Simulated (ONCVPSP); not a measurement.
**Pseudopotentials across the periodic table**

Generated with ld1.x 7.5 (TM, RRKJ, ultrasoft, PAW), atompaw 4.2 or ONCVPSP 4.0.1. The cutoff is in Ry: for ld1.x and atompaw files where the sum of valence levels is converged to 10 mRy in a Bessel basis, for ONCV files where the hardest occupied wave has 1 mHa per electron of residual kinetic energy. The error is the largest all-electron minus pseudo excitation energy over each file’s own test configurations (ionisations up to +4, promotions, holes and added fractions of an electron), all of which were solved. The labels leave out finer settings (local radius, basis sizes, second energies), which also bear on the numbers. Spin-polarised tests are not counted. The rows are a selection from randomly drawn settings: files with unsolved tests, undetermined cutoffs or missed reference levels are left out.

A true bound ghost makes a file unfit for plane-wave use even where its test errors are small: the radial tests pick states by their node count and pass the ghost by.

| element | potential | cutoff (Ry) | largest error (meV) | bound ghosts |
| --- | --- | --- | --- | --- |
| Be | ONCV, PBE, scalar-relativistic, rc 0.85/0.75 (sp), local smoothed, core correction no, reference 1s2 2s2, qcut 14.1/10.9, projectors 2/2 | 150 | +4.3 | none |
| Be | ONCV, PBE, scalar-relativistic, rc 1.50/3.75 (sp), local smoothed, core correction yes, reference 2s1 2p1, qcut 3.9/3, projectors 2/2 | 12 | +75 | none |
| Tc | ONCV, PBE, scalar-relativistic, rc 1.95/1.35/2.45 (spd), local smoothed, core correction yes, reference 4s2 4p6 4d5 5s2, qcut 6/5.6/7, projectors 2/3/2 | 122 | +19 | none |
| Hf | ONCV, PBE, fully relativistic, rc 1.90/2.35/2.75 (spd), local smoothed, core correction yes, reference 5s2 5p6 5d2 6s1.75 6p0.25, qcut 6.3/4.6/6.5, projectors 2/3/2 | 28 | -11 | none |
| Cm | ONCV, LDA (Perdew-Wang 92), scalar-relativistic, rc 2.50/2.20/3.05/1.05 (spdf), local smoothed, core correction no, reference 5f6.5 6s2 6p6 6d1.5 7s2, qcut 5.9/6.6/4.6/11.9, projectors 2/2/1/2 | 139 | -38 | s, p, d |

(1) Fill in the row for Np: ONCV, PBE, scalar-relativistic, rc 3.30/4.24/3.00/1.80 (spdf), local smoothed, core correction no, reference 5f4 6d1 7s1.5, qcut 2/2.3/3/10.2, projectors 2/1/2/2.

(2) Fill in the row for Th: ONCV, LDA (Perdew-Wang 92), scalar-relativistic, rc 2.15/2.10/3.25/3.00 (spdf), local smoothed, core correction yes, reference 6s2 6p6 6d3 7s1, qcut 4.4/3.3/3.3/4.1, projectors 2/3/2/3.

(3) Fill in the row for Ce: ONCV, PBE, scalar-relativistic, rc 2.15/2.85/4.00/1.15 (spdf), local smoothed, core correction yes, reference 4f1 5s2 5p6 5d1 6s2, qcut 5.9/5.8/3.6/16, projectors 2/2/3/2.

Answers

(1) cutoff 77 Ry, largest error -316 meV, bound ghosts: s, p.

(2) cutoff 74 Ry, largest error +438 meV, bound ghosts: s.

(3) cutoff 208 Ry, largest error -130 meV, bound ghosts: s, p.

Cost: 8 timed runs behind this took 2.4 to 12 s of wall time each (median 6.2 s), on one thread (processor not recorded).
